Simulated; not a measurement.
Correlation energies from several functionals, in hartree. Species: K4+ [Ne] 3s2 3p3; Fr [Rn] 7s1; Ac61+ [Ar] 3d10; Sr2+ [Kr]. All-electron calculation, non-relativistic Kohn-Sham, exchange-only LDA, spin-polarised, spherical densities, point nucleus. Program: a radial shooting solver on a logarithmic mesh with Libxc functionals. Every spin shell is full or empty, so the densities are truly spherical. Functionals are evaluated on that one density, not self-consistently.

functional,K4+,Fr,Ac61+,Sr2+
PW92,-1.2608,-9.0752,-3.7855,-3.3777
VWN5,-1.2674,-9.1111,-3.7964,-3.3929
PZ,-1.2539,-9.0858,-3.8017,-3.3758
Wigner,-0.71597,-4.6653,-1.5642,-1.9261
Chachiyo,-1.2363,-8.9786,-3.7674,-3.3305
PBE,-0.57199,-5.3646,-1.6799,-1.8133
PBEsol,-0.67401,-6.0008,-1.9377,-2.0703
LYP,-0.63277,-4.7026,-1.5815,-1.7929
PW91,-0.63703,-5.7522,-1.9372,-1.9689
AM05,-1.1441,-8.5612,-3.5248,-3.1252
OP (B88),-0.60513,-4.6117,-1.5977,-1.7379
revTPSS,-0.59139,-5.4064,-1.6939,-1.8421
B95,-0.69677,-6.6718,-2.5033,-2.1975
Tao-Mo,-0.52637,-5.2454,-1.6230,-1.7353

Timing: 4 timed runs behind this needed 0.11 to 0.27 s of wall time each, on one thread (processor not recorded).
